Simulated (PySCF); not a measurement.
Si(Cl)(Br)(vinyl)(NH2) (C2H5BrClNSi), SMILES C(=C)[Si](Cl)(Br)N. Heavy atoms are numbered as in [CH2:1]=[CH:2][Si:3]([NH2:4])([Cl:5])[Br:6]. Hydrogens are named by the atom that carries them.

Coordinates come from a B3LYP-D3(BJ)/def2-SVP optimisation. One conformer was computed; it need not be the lowest.

Method: PySCF with PBE/def2-TZVP.

Atomic charges (e), one atom of each kind:

| atom | IAO | Löwdin | Mulliken | meta-Löwdin |
|---|---|---|---|---|
| C1 (CH2) | -0.26 | -0.19 | -0.23 | -0.21 |
| C2 (CH) | -0.45 | -0.30 | -0.20 | -0.37 |
| Si3 | 1.08 | -0.44 | 0.56 | 0.95 |
| N4 (NH2) | -0.84 | -0.22 | -0.56 | -0.71 |
| Cl5 | -0.32 | 0.22 | -0.22 | -0.30 |
| Br6 | -0.25 | 0.20 | -0.21 | -0.26 |
| H on C1 | 0.16 | 0.13 | 0.14 | 0.13 |
| H on C2 | 0.17 | 0.15 | 0.12 | 0.14 |
| H on N4 | 0.28 | 0.17 | 0.24 | 0.25 |

Computed Mayer and Wiberg (Löwdin basis) orders of the bonds:
```tsv
bond	Mayer	Wiberg
C1–C2	1.90	2.19
C2–Si3	1.01	1.11
Si3–N4	1.23	1.54
Si3–Cl5	1.17	1.75
Si3–Br6	1.12	1.70
```
